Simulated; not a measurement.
Am39+, 56 electrons, occupied as [Kr] 4d10 4f10 (the NIST ground configuration). Calculated with a radial shooting solver on a logarithmic mesh with Libxc functionals: Dirac Kohn-Sham, exchange-only PBE, spin-unpolarised, spherical densities, finite nucleus; open shells fill j = l - 1/2 first; Fermi nuclear charge, rms radius 5.9048 fm.

Normalised radial functions P(r) = r R(r) (large component), r in bohr:

r,4s1/2,4d5/2
0.001237,0.3765,0.0001
0.001395,0.4026,0.0001
0.001572,0.4295,0.0001
0.001773,0.4566,0.0002
0.001999,0.4838,0.0003
0.002254,0.5104,0.0004
0.002541,0.5358,0.0006
0.002865,0.5595,0.0008
0.00323,0.5803,0.0011
0.003642,0.5973,0.0016
0.004107,0.6092,0.0022
0.00463,0.6146,0.0031
0.005263,0.6112,0.0045
0.005934,0.5976,0.0062
0.00669,0.5721,0.0086
0.007543,0.5325,0.0119
0.008505,0.4770,0.0163
0.009589,0.4040,0.0224
0.01081,0.3122,0.0307
0.01219,0.2012,0.0417
0.01374,0.0716,0.0565
0.0155,-0.0746,0.0760
0.01747,-0.2333,0.1015
0.0197,-0.3982,0.1346
0.02221,-0.5606,0.1769
0.02525,-0.7177,0.2342
0.02846,-0.8350,0.3014
0.03209,-0.9069,0.3829
0.03618,-0.9171,0.4795
0.0408,-0.8509,0.5908
0.046,-0.6984,0.7145
0.05186,-0.4576,0.8456
0.05848,-0.1382,0.9762
0.06593,0.2360,1.0942
0.07434,0.6258,1.1839
0.08382,0.9784,1.2262
0.0945,1.2332,1.2007
0.1066,1.3310,1.0880
0.1211,1.2126,0.8563
0.1365,0.8764,0.5309
0.154,0.3468,0.1125
0.1736,-0.3102,-0.3699
0.1957,-0.9958,-0.8714
0.2207,-1.5976,-1.3355
0.2488,-2.0160,-1.7042
0.2805,-2.1900,-1.9291
0.3163,-2.1134,-1.9840
0.3566,-1.8342,-1.8719
0.4021,-1.4365,-1.6243
0.4533,-1.0134,-1.2941
0.5152,-0.6187,-0.9192
0.5809,-0.3447,-0.6030
0.655,-0.1687,-0.3552
0.7385,-0.0715,-0.1855
0.8327,-0.0258,-0.0846
0.9388,-0.0078,-0.0332
1.059,-0.0019,-0.0110

4s1/2: eigenvalue -2892.6 eV, 3 radial nodes at r = 0.0146, 0.0612, 0.164 bohr, <r> = 0.297 bohr, 90 % of the charge inside 0.424 bohr. 4d5/2: eigenvalue -2106.2 eV, 1 radial node at r = 0.158 bohr, <r> = 0.327 bohr, 90 % of the charge inside 0.480 bohr.

The run behind this took 0.11 s of wall time on one thread (processor not recorded).
